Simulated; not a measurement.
Species: C$_{5}$H$_{6}$N, SMILES `C1=CN=C[CH+]C1` with one electron removed (charge 2, multiplicity 2).

Q: Give a relaxed geometry from PBE0-D4/def2-TZVP.

A: the end point of this relaxation (outside a Z-matrix the atoms follow the SMILES, hydrogens last).
Cartesian coordinates (Å) in one orientation:
```xyz
12

C      1.012    -0.807    -0.035
C      1.539     0.492    -0.080
N      0.607     1.402    -0.050
C     -0.693     1.462     0.010
C     -1.280     0.189     0.057
C     -0.419    -0.967     0.035
H      1.685    -1.665    -0.053
H      2.596     0.766    -0.134
H     -1.215     2.422     0.020
H     -2.365     0.095     0.110
H     -0.696    -1.682     0.863
H     -0.771    -1.706    -0.741
```
